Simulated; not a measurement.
C9H24Si9, a nanocrystal cut from wurtzite SiC (hydrogen-capped), relaxed as a singlet with RKS PBE-D4/def2-SVP, starting from the GFN2-xTB geometry. Force threshold 0.03 eV/Å.

Single mean-field runs in def2-SVP are fitted with def2-universal-jkfit.

Start:

```xyz
42

Si   -0.3670   -2.8514   -2.3745
C     1.3731   -3.0160   -1.6305
C    -1.1808   -1.3249   -1.6050
Si   -1.3186   -1.5273    0.2839
Si    1.7484   -1.6301   -0.3837
C     0.4495   -1.6796    1.0014
C    -2.1450    0.0052    1.0575
Si   -2.2939   -0.2011    2.9342
Si    0.7866   -0.3057    2.2690
C    -0.5366   -0.3822    3.6328
Si   -0.1752    0.2396   -2.0159
C     1.5690    0.0507   -1.2505
C    -0.9996    1.7768   -1.2495
Si   -1.1349    1.5654    0.6394
Si    1.9294    1.4627   -0.0322
C     0.6293    1.3477    1.3475
Si   -0.0081    3.3358   -1.6680
C     1.7312    3.1257   -0.9336
H    -1.1663   -4.0571   -2.0919
H    -0.2923   -2.7122   -3.8402
H     1.4764   -3.9815   -1.1417
H     2.1167   -3.0027   -2.4234
H    -2.1817   -1.2197   -2.0222
H    -2.1188   -2.7409    0.5978
H     3.1153   -1.7960    0.1676
H     0.5252   -2.6410    1.5094
H    -3.1457    0.1126    0.6401
H    -3.1035   -1.3896    3.2598
H    -2.9696    0.9658    3.5311
H     2.1373   -0.4558    2.8634
H    -0.4480   -1.3225    4.1714
H    -0.3487    0.3995    4.3647
H    -0.0831    0.4042   -3.4911
H     2.2978    0.1002   -2.0593
H    -2.0013    1.8838   -1.6652
H    -1.7914    2.7612    1.2312
H     3.3013    1.3463    0.5212
H     0.8087    2.1551    2.0570
H     0.0642    3.5268   -3.1285
H    -0.6658    4.5295   -1.1054
H     2.4750    3.2022   -1.7229
H     1.9413    3.9406   -0.2452
```

Task: Estimate the energy that the relaxation releases and the steps that it takes.

Result: 22.0 kJ/mol, in 3 steps; 17 s on 2 threads of AMD EPYC 7R13 on a shared host and a share (18 GiB) of an NVIDIA H100 80GB HBM3. No frequencies were taken in this run, so the end may be a saddle point.

Task: Does the start keep its bonding and symmetry?

Result: By distances, no bond broke or formed. The bond that changes most is Si1–H19, from 1.47 to 1.51 Å (atoms count from 1). Point group C3v at the start, C3v at the end, both within 0.05 Å.

Task: Predict the relaxed structure.

Result: 
```xyz
42

Si   -0.3660   -2.8521   -2.3742
C     1.3815   -3.0245   -1.6354
C    -1.1865   -1.3215   -1.6051
Si   -1.3163   -1.5186    0.2810
Si    1.7349   -1.6357   -0.3947
C     0.4498   -1.6802    1.0025
C    -2.1501    0.0056    1.0523
Si   -2.2916   -0.2017    2.9348
Si    0.7684   -0.3040    2.2714
C    -0.5338   -0.3840    3.6465
Si   -0.1796    0.2397   -2.0072
C     1.5693    0.0509   -1.2513
C    -1.0059    1.7756   -1.2513
Si   -1.1361    1.5576    0.6325
Si    1.9168    1.4720   -0.0409
C     0.6276    1.3491    1.3478
Si   -0.0060    3.3359   -1.6668
C     1.7415    3.1341   -0.9353
H    -1.1908   -4.0784   -2.0740
H    -0.2934   -2.6934   -3.8721
H     1.4868   -4.0054   -1.1247
H     2.1438   -2.9963   -2.4430
H    -2.2117   -1.2025   -2.0228
H    -2.1135   -2.7576    0.6105
H     3.1240   -1.7897    0.1769
H     0.5348   -2.6604    1.5226
H    -3.1678    0.1155    0.6146
H    -3.1200   -1.4210    3.2530
H    -2.9816    0.9999    3.5302
H     2.1524   -0.4522    2.8565
H    -0.4369   -1.3503    4.1857
H    -0.3342    0.4207    4.3858
H    -0.0695    0.4043   -3.5038
H     2.3199    0.1001   -2.0715
H    -2.0326    1.8715   -1.6711
H    -1.7893    2.7742    1.2429
H     3.3071    1.3338    0.5319
H     0.8179    2.1710    2.0736
H     0.0636    3.5145   -3.1626
H    -0.6868    4.5483   -1.0831
H     2.5039    3.1972   -1.7409
H     1.9560    3.9578   -0.2214
```
Bond lengths: 24 × C–Si 1.90 to 1.91 Å; 12 × H–Si 1.51 Å; 12 × C–H 1.11 Å.
